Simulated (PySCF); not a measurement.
chlorobenzene (C6H5Cl), SMILES c1ccccc1Cl. Heavy atoms are numbered as in [Cl:1][c:2]1[cH:3][cH:4][cH:5][cH:6][cH:7]1. Hydrogens are named by the atom that carries them.

Geometry: PBE-D3(BJ)/def2-SVP.

All values below come from PBE/def2-TZVP (PySCF).

ESP charges are fitted to the potential on shells at 1.4 to 2.0 van der Waals radii. Atomic charges (e), one atom of each kind:

| atom | IAO | meta-Löwdin | ESP fit | Mulliken |
|---|---|---|---|---|
| Cl1 | -0.03 | -0.05 | -0.09 | -0.11 |
| C2 | -0.01 | 0.02 | 0.04 | 0.18 |
| C3 (CH) | -0.16 | -0.13 | -0.10 | -0.16 |
| C4 (CH) | -0.14 | -0.11 | -0.15 | -0.10 |
| C5 (CH) | -0.15 | -0.12 | -0.14 | -0.10 |
| H on C3 | 0.16 | 0.13 | 0.13 | 0.12 |
| H on C4 | 0.16 | 0.13 | 0.14 | 0.11 |
| H on C5 | 0.15 | 0.12 | 0.14 | 0.11 |

Computed Mayer and Wiberg (Löwdin basis) orders of the bonds:
```tsv
bond	Mayer	Wiberg
Cl1–C2	0.94	1.64
C2–C3	1.37	1.54
C3–C4	1.40	1.58
C4–C5	1.41	1.58
C5–C6	1.41	1.58
C2–C7	1.37	1.54
C6–C7	1.40	1.58
```
